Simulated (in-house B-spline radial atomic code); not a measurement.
RPA and G0W0 on B3LYP (VWN-RPA): Cn VII (Cn6+)

Configuration [Rn] 5f14 6d5 7s1, highest spin, mean-field start B3LYP (VWN-RPA). Computed with a B-spline radial code for spherical atoms: all electrons, scalar-relativistic (spin-free one-electron X2C), finite nucleus, each spin shell either full or empty, empty states to l = 9 with an (l + 1/2)⁻⁴ tail; G0W0 by contour deformation at full frequency.

The configuration is carried over from the isoelectronic series.

Without the two-electron picture change, the correlation of inner shells comes somewhat too large for so heavy an element.

Command:
```bash
python run_gw.py task.json out
```
Settings (radii: box in bohr, nucleus in fm):
```
Z                        112
electrons                106
configuration            [Rn] 5f14 6d5 7s1
hamiltonian              x2c
method                   b3lyp
lmax                     9
rms_radius               6.07159
spin_polarised           True
box_radius               9.29
intervals                65
ion_configuration        [Rn] 5f14 6d5
```

Cost of the run: 46 s on 1 thread of Arm Neoverse N1, with other jobs on the host.

Energies (hartree):

```csv
term,value
mean-field total,-47016.27292
Hartree-Fock functional on these orbitals,-47001.29881
direct second order,-11.636
second-order exchange,2.8126
SOSEX correction,2.6835
```

(1) What is the RPA correlation energy, and what remains with SOSEX?

Quasi-particle levels (eV):

| level | occupied | mean field | Σx - vxc | Σc | QP weight | G0W0 |
| --- | --- | --- | --- | --- | --- | --- |
| 7s up | yes | -76.37 | -3.59 | ? | ? | ? |
| 6d up | yes | -85.13 | -6.27 | -0.55 | 0.966 | -91.94 |
| 6p down | yes | -142.54 | -7.29 | -0.43 | 0.954 | -150.25 |
| 6d down | no | -77.78 | 8.47 | -3.38 | 0.965 | -72.68 |

G0W0 = mean field + (Σx - vxc) + Σc, with Σc (partial-wave tail included) taken at the quasi-particle energy. Only the outer levels were computed. Levels of low weight are left out.

(2) Where does G0W0 put 7s up?

(3) What does it cost to remove one electron (to [Rn] 5f14 6d5) by differences of total energies, each species on its own start (correlation terms add to the Hartree-Fock functional)?

## Answers

(1) RPA gives -10.376 hartree (-2.66 eV per electron); RPA + SOSEX gives -7.6928, and the second-order doubles -8.8237 hartree (no singles). RPA lacks exchange-type terms and so overcorrelates at short range.

(2) At -81.70 eV, with Σc = -1.74 eV and a quasi-particle weight of 0.975.

(3) B3LYP (VWN-RPA) 80.82 eV, Hartree-Fock functional 79.56 eV, + RPA 81.42 eV, + RPA + SOSEX 80.88 eV, + second order 81.96 eV.
